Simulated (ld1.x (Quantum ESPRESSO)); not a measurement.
**Zn (Z = 30): excitation energies, all-electron against TM**

| Item | Value |
| --- | --- |
| Element | zinc |
| Generator | ld1.x (Quantum ESPRESSO) 7.5 |
| Type | norm-conserving Troullier–Martins (Kleinman–Bylander form) |
| Functional | PBEsol |
| Relativity | fully relativistic |
| Frozen core | [Ne] |
| Valence charge | 20 |
| Reference configuration | 3s2 3p6 3d10 4s2 4p0 |
| Partial waves | 3s (bound): rc 0.65 bohr; 3p (bound): rc 1.00 bohr; 3d (bound): rc 0.65 bohr |
| Local potential | all-electron potential smoothed inside 0.95 bohr (lloc = -1) |
| Core correction | Bessel-smoothed model core, default radius (core density twice the valence density) |

Open shells are filled in proportion to 2j + 1 (rel_dist='average').

Occupied shells without a wave of their own: 4s. They enter only through the test configuration that unscreens the potential, and ld1.x also counts them in the model core charge.

Energies are relative to the spin-unpolarised reference configuration 3s2 3p6 3d10 4s2 4p0; without spin polarisation the order of configurations can differ from experiment. The frozen-core shift is the all-electron ΔE with the core orbitals held at their reference shape minus the fully relaxed ΔE.

ld1.x takes every shell without a wave as core, so the model core holds the 4s electrons as well and exchange and correlation see them twice. This cancels in the reference configuration, but the file is broken for other ones, and its errors say nothing about a proper core correction.

```tsv
valence configuration	charge	ΔE all-electron (eV)	error AE − PS (meV)	frozen-core shift (meV)
3s2 3p6 3d10 4s1 4p0	+1	9.900	-106	0.0
3s2 3p6 3d10 4s0 4p0	+2	28.248	-629	+0.1
3s2 3p6 3d9 4s0 4p0	+3	68.757	-932	-0.1
3s2 3p6 3d10 4s0 4p1	+1	16.256	-2.3	+0.1
3s2 3p6 3d10 4s1.5 4p0	+0.5	3.950	-12	-0.1
3s2 3p6 3d10 4s0 4p2	0	10.601	+35	0.0
3s2 3p6 3d10 4s1 4p1	0	5.125	+34	0.0
```

Levels in the configuration 3s2 3p6 3d10 4s1 4p1:

| level | all-electron (eV) | pseudo (eV) |
| --- | --- | --- |
| 3s j=1/2 | -131.121 | -131.019 |
| 3p j=1/2 | -87.537 | -87.428 |
| 3p j=3/2 | -84.473 | -84.364 |
| 3d j=3/2 | -12.575 | -12.464 |
| 3d j=5/2 | -12.216 | -12.119 |
| 4s j=1/2 | -7.410 | -7.323 |
| 4p j=1/2 | -2.147 | -2.074 |
| 4p j=3/2 | -2.068 | -1.997 |

A variational frozen-core shift is positive and of second order in the change. This column holds negative values, so the frozen-core run of ld1.x carries numerical noise or an error of first order here, and the column gives no more than the rough size of the effect.

A Bessel basis up to 400 Ry misses an occupied level by 0.02 Ry, so cutoffs and ghosts were not judged.

The calculation behind this took 5.4 s of wall time on one thread (processor not recorded).
